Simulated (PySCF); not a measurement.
## Vertical excitation energies

Species: PtCpMe(PH3), C6H11PPt (singlet state).
Cartesian coordinates in Å at the PBE0-D3(BJ)/def2-SVP level; atoms count from 1:
```xyz
19
C6H11PPt angstrom
Pt    -0.0823    0.1262   -0.3188
C     -0.8905    0.3326    1.9416
C      0.2585    1.1413    1.7515
C      1.3341    0.2600    1.4314
C      0.8707   -1.1024    1.6152
C     -0.4863   -1.0516    1.9264
H     -1.8887    0.6976    2.1825
H      0.3039    2.2282    1.7838
H      2.3687    0.5572    1.2591
H      1.4757   -1.9981    1.4835
H     -1.1477   -1.9056    2.0682
C      1.2928    0.0407   -1.8524
H      1.1372    0.8399   -2.5943
H      1.2583   -0.9311   -2.3720
H      2.2986    0.1671   -1.4248
P     -1.6693    0.1433   -1.8338
H     -2.6575    1.1669   -1.8158
H     -2.5575   -0.9635   -1.9506
H     -1.2813    0.2449   -3.1960
```

Computed with TDDFT B3LYP/def2-SVPD, vertical, gas phase, core orbitals frozen in the response, def2 core potentials past Kr (PySCF). Spin–orbit coupling is left out.

```tsv
state	E (eV)	E (kJ/mol)	λ (nm)	f	main configurations (H = HOMO, L = LUMO)
S1	2.89	279	429.4	0.0008	H→L (98%)
S2	4.18	404	296.3	0.016	H-1→L (50%), H→L+1 (29%), H-2→L (16%)
S3	4.24	409	292.5	0.011	H→L+1 (67%), H-1→L (16%), H-2→L (15%)
S4	4.50	434	275.4	0.0019	H→L+2 (52%), H-2→L (26%), H-3→L (14%)
S5	4.63	446	268.0	0.011	H-3→L (66%), H→L+2 (24%)
S6	4.82	465	257.3	0.0053	H→L+3 (87%)
S7	4.92	475	251.9	0.012	H-4→L (87%)
S8	5.26	507	235.8	0.249	H-2→L (28%), H-1→L (18%), H→L+5 (14%)
S9	5.29	511	234.2	0.0008	H→L+4 (97%)
S10	5.43	524	228.1	0.0042	H-1→L+1 (77%), H→L+5 (15%)
```

Triplets, Tamm–Dancoff:

```
state  E (eV)  λ (nm)  main configurations (H = HOMO, L = LUMO)
   T1    2.51   493.5                                 H→L (97%)
   T2    3.68   336.8                   H-1→L (87%), H-2→L (9%)
   T3    3.99   310.6      H→L+1 (61%), H→L+2 (21%), H-2→L (9%)
   T4    4.11   301.8                  H-3→L (43%), H-2→L (42%)
```

The lowest singlet lies at 2.89 eV (429 nm, visible) and is very weak; its leading configuration is HOMO→LUMO (98%). The strongest level in the table is S8 at 5.26 eV (236 nm, f = 0.249). For S1 the Löwdin share of platinum is 35% in HOMO and 33% in LUMO. Weighted by f, the mean energy of these states is 5.12 eV. Orbital energies (eV): HOMO-3 -7.09, HOMO-2 -6.80, HOMO-1 -6.32, HOMO -5.06, LUMO -1.01, LUMO+1 -0.04, LUMO+2 0.30. Of the 10 states listed, 5 reach f = 0.01 and none stays under 0.0005. S1 lies in the visible range (380 to 750 nm), at 429 nm, f = 0.0008; light of that wavelength is violet, and its complementary colour is yellow-green; a Tamm–Dancoff triplet lies at 493 nm, without intensity as long as spin–orbit coupling is left out. Only the lowest 10 singlets were computed, as vertical energies without vibronic structure.

On one thread, Intel Xeon at 2.50 GHz (x86_64), no GPU, shared host, this took 4.3 min of wall time (grids of density and orbitals included) and 1.3 GiB of memory at its peak.
